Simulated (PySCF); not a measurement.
**Computed properties of CH9NOSi3, SMILES [SiH3][C@H]1N[SiH2]O[SiH2]1**

CH9NOSi3, SMILES [SiH3][C@H]1N[SiH2]O[SiH2]1. The structure is a stationary point at PBE0-D3(BJ)/def2-SVP. The structure was generated by enumeration; whether it is a known compound was not checked. One conformer was computed; it need not be the lowest. All values are computed for the isolated molecule unless a solvent is named; none is compared with measurement here.

**Structure.** All 39 harmonic modes at PBE0-D3(BJ)/def2-SVP (PySCF) are real, so it is a minimum. With heavy atoms numbered as in [SiH3:1][C@H:2]1[NH:3][SiH2:4][O:5][SiH2:6]1, the shortest bond between them is C2–N3 at 1.465 Å and the longest C2–Si6 at 1.911 Å.

**Vibrations.** The strongest infrared lines (harmonic, unscaled, degenerate partners summed) lie at 913 cm⁻¹ (376 km/mol, H 88 %, Si 11 %), 964 cm⁻¹ (318 km/mol, H 64 %, Si 21 %, O 12 %), 2247 cm⁻¹ (276 km/mol, H 97 %). The softest mode is at 51 cm⁻¹ and the zero-point energy is 62.0 kcal/mol.

**Electronic structure.** CAM-B3LYP/def2-TZVP (PySCF) places the frontier levels at -8.24 and 0.99 eV, a gap of 9.23 eV, and gives a dipole moment of 1.59 D and a mean polarisability of 93.5 bohr³. PBE/def2-TZVP (PySCF) at the same geometry gives -5.58 and -0.92 eV, so its gap is 4.57 eV narrower. An orbital gap is neither the optical nor the fundamental gap.

**Excitations.** TDA-B3LYP/def2-SVPD (PySCF) has S1 at 5.47 eV (227 nm, f = 0.008, weak); the most intense of the 6 singlets computed lies at 5.83 eV (f = 0.02). T1 (TDA) is at 5.27 eV, 0.20 eV under S1. TDA-PBE/def2-SVPD (PySCF) puts S1 at 4.73 eV. No vertical singlet excitation falls in the visible range (under 3.1 eV).

**NMR.** GIAO shifts at HF/pcSseg-1 (PySCF) (non-relativistic, atoms alike by connectivity averaged): ¹³C at 14.2 ppm against TMS; ¹H from 0.1 to 4.9 ppm against TMS; ²⁹Si from -53.2 to -9.8 ppm against TMS.

**Solvation.** SMD-M06-2X/6-31G* (PySCF) gives 0.4 kcal/mol in water, -2.8 kcal/mol in chloroform, -2.8 kcal/mol in 1-octanol (1 M in both phases, gas-phase geometry).
